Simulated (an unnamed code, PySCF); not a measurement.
In(F)2(Me)(SH2) (CH5F2InS), SMILES S.[F][In]([CH3])[F] (of its parts, which are bonded in the computed structure), neutral, multiplicity 1. Atoms are numbered in the order given.

```xyz
10

In     0.3509     0.3678    -0.0206
F      1.5071    -1.1997    -0.4408
F      0.0094     0.2067     1.9358
C      0.1348     2.1431    -1.2083
H     -0.7791     2.6671    -0.8993
H      0.0717     1.8561    -2.2660
H      1.0101     2.7865    -1.0453
S     -1.6403    -1.6382    -0.0877
H     -0.4646    -2.3024    -0.2523
H     -1.4014    -1.4222     1.2339
```
Charge 0, spin multiplicity 1.

Geometry: B3LYP-D3(BJ)/def2-SVP. The structure was generated by enumeration; whether it is a known compound was not checked. The def2 effective core potentials stand for the cores of In; spin–orbit coupling is left out.

Two levels are set side by side: PBE-D3(BJ)/def2-SVP (unnamed code) and B3LYP-D3(BJ)/def2-SVP (unnamed code). Each level has its own optimised geometry; the coordinates shown are those of the second. Frequencies come from the Hessian of PySCF at each geometry. Differences are taken from unrounded values.

| quantity | B3LYP-D3(BJ) | PBE-D3(BJ) | PBE-D3(BJ) minus B3LYP-D3(BJ) |
|---|---|---|---|
| mean bond length (Å) | 1.664 | 1.672 | 0.008 |
| bond In1–F2 (Å) | 1.993 | 2.017 | 0.024 |
| bond In1–F3 (Å) | 1.993 | 2.017 | 0.024 |
| bond In1–C4 (Å) | 2.147 | 2.146 | -0.001 |
| bond In1–S8 (Å) | 2.827 | 2.789 | -0.038 |
| bond C4–H5 (Å) | 1.098 | 1.105 | 0.007 |
| bond C4–H6 (Å) | 1.098 | 1.105 | 0.007 |
| bond C4–H7 (Å) | 1.098 | 1.106 | 0.007 |
| bond S8–H9 (Å) | 1.360 | 1.381 | 0.021 |
| bond S8–H10 (Å) | 1.360 | 1.381 | 0.021 |
| highest harmonic wavenumber (cm⁻¹) | 3178 | 3131 | -47 |
| mean harmonic wavenumber (cm⁻¹) | 1043 | 1015 | -27 |
| zero-point energy (kcal/mol) | 35.77 | 34.84 | -0.94 |

Exact exchange shortens and stiffens bonds; PBE has none. Differences between two approximate levels are no errors against the true value.
